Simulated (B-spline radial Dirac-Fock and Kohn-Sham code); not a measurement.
Binding energies of Ac⁵⁹⁺

System: the Ac⁵⁹⁺ ion, configuration [Ar] 3d10 4s2; nuclear rms radius 5.6697 fm (A = 227).

Model: multi-electron Dirac-Fock with separately optimised hole states, Breit and Lamb-shift corrections added in first order. Program: a radial finite-basis atomic code. No correlation. Energies are counted from the vacuum level.

All terms are in eV, carry their sign (relaxation lowers the binding energy) and add up to the binding energy; ⟨r⟩ is the mean radius of the orbital in the initial state.

```
  subshell  −ε (Koopmans)  relaxation    Breit  self-energy  vacuum polarisation  binding energy  ⟨r⟩ (bohr)
    K (1s)       111086.4      -58.13  -426.45      -298.96                71.20        110374.1       0.014
   L1 (2s)        23503.3      -21.11   -53.15       -48.05                10.95         23392.0       0.059
L2 (2p1/2)        22753.0      -25.92   -87.20        -3.53                 1.12         22637.4       0.048
L3 (2p3/2)        19482.7      -21.25   -48.26        -4.41                -0.33         19408.5       0.058
   M1 (3s)         8369.5       -3.59   -11.90       -11.77                 2.64          8344.9       0.151
M2 (3p1/2)         8036.9       -4.44   -19.29        -1.21                 0.30          8012.3       0.143
M3 (3p3/2)         7247.6       -3.38   -10.42        -1.27                -0.10          7232.5       0.159
M4 (3d3/2)         6744.4       -4.93    -9.16         0.69                -0.12          6730.8       0.137
M5 (3d5/2)         6580.5       -4.43    -6.36         0.27                -0.11          6569.9       0.142
   N1 (4s)         4101.1       -0.33    -4.15        -4.02                 0.90          4093.5       0.300
```

For the deepest level, K (1s), the Breit terms make up -0.386 % of the binding energy, QED -0.206 % and orbital relaxation -0.053 %.

Spin-orbit splittings: 2p 3229.0 eV, 3p 779.8 eV, 3d 161.0 eV.

Going to the tabulated ground configuration of the next ion removes an electron from N1 (4s), computed at 4093.5 eV. NIST lists 4093 ± 7 eV as the ionisation energy of this species (theoretical), -0.49 eV from the computed value, within the stated uncertainty.
